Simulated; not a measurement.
Isolated molecules relaxed with PBE0-D4/def2-TZVP; ΔE leaves out vibrations. CCSD(T)/CBS adds triple-zeta CCSD(T) − MP2 to the extrapolated MP2 energy (def2 sets, frozen cores). Functionals use def2-TZVPP. B3LYP here is the variant with VWN-RPA as its local correlation; programs differ in this. One conformer a species, not always the lowest. Close contacts that the SMILES don't draw, and that count in the energies: N···B 1.92 Å in `B/C=N\BO`.

`CCBBO` + `BC=NB` → `B/C=N\BO` + `BBCC`  (redistribution)

Q: Is it downhill or uphill in electronic energy at CCSD(T)/CBS, and by how much? (Estimate.)

A: the program gave: Uphill: ΔE = +0.29 eV.

Q: What do these levels give: r2SCAN-D4, B3LYP-D4, PBE0, SCS-MP2/def2-TZVPP, HF/CBS(def2), CCSD/CBS(def2)? (Estimate.)

A: the program gave: r2SCAN-D4 0.25, B3LYP-D4 0.39, PBE0 0.28, SCS-MP2/def2-TZVPP 0.26, HF/CBS(def2) 0.45, CCSD/CBS(def2) 0.31 eV.

Largest T1 diagnostic among the species: 0.017.

In def2-TZVPP, CCSD(T) changes the Hartree–Fock value by −0.16 eV (the triples alone add −0.03 eV) and MP2 changes it by −0.26 eV. From PBE to PBE0 (25 % exact exchange), in def2-TZVPP and without D4, ΔE moves by −0.04 eV.

Wall times of runs on species here (9 to 13 atoms): PBE0-D4/def2-TZVPP single point (4 runs), 2.4 to 3.5 s each; CCSD(T)/def2-TZVPP single point (4 runs), 45 s to 3.2 min each. They ran on 2 to 4 threads of various Arm Neoverse and Intel Xeon processors. The hosts were shared, so the times are rough. The program was a development build.
